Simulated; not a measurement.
Computed with an electronic-structure code on PBE0-D4/def2-TZVP structures; ΔE is electronic, products minus reactants. CBS: MP2 limit from def2 TZ/QZ plus the TZ coupled-cluster correction, frozen cores. DFT in def2-TZVPP. B3LYP here is the variant with VWN-RPA as its local correlation; programs differ in this. Elements past krypton have def2 core potentials. For Hf, Sn outer-core shells are correlated without core-valence functions, which leaves a few kJ/mol of doubt a bond. One conformer a species, not always the lowest.

Consider the substitution at a C–O bond: `C[O][SnH]([CH3])[OH]` + `[NH2][Hf]([OH])([OH])[OH]` → `C[O][Hf]([NH2])([OH])[OH]` + `[CH3][SnH]([OH])[OH]`.

Problem. Is it downhill or uphill in electronic energy at CCSD(T)/CBS, and by how much? (Best estimate.)

Solution. The calculation gave: Downhill: ΔE = -13.0 kJ/mol.

Problem. What do these levels give: B3LYP-D4, B2PLYP, r2SCAN, PBE0, HF/def2-TZVPP, CCSD/def2-TZVPP, CCSD(T)/def2-TZVPP, HF/def2-QZVPP, MP2/def2-QZVPP, SCS-MP2/def2-QZVPP, HF/CBS(def2), CCSD/CBS(def2)? (Estimate.)

Solution. Computed: B3LYP-D4 -14.2, B2PLYP -16.2, r2SCAN -14.2, PBE0 -15.0, HF/def2-TZVPP -15.5, CCSD/def2-TZVPP -15.5, CCSD(T)/def2-TZVPP -15.7, HF/def2-QZVPP -15.6, MP2/def2-QZVPP -14.8, SCS-MP2/def2-QZVPP -15.0, HF/CBS(def2) -15.6, CCSD/CBS(def2) -12.8 kJ/mol.

Largest T1 diagnostic among the species: 0.015.

Wall times of runs on species here: PBE0-D4/def2-TZVP vibrational analysis (3 runs), 1.7 to 2.5 min each. They ran on 2 to 4 threads of Arm Neoverse V2 (where recorded), plus one NVIDIA H100 GPU for one of the runs. Some shared hosts and GPUs; development build.
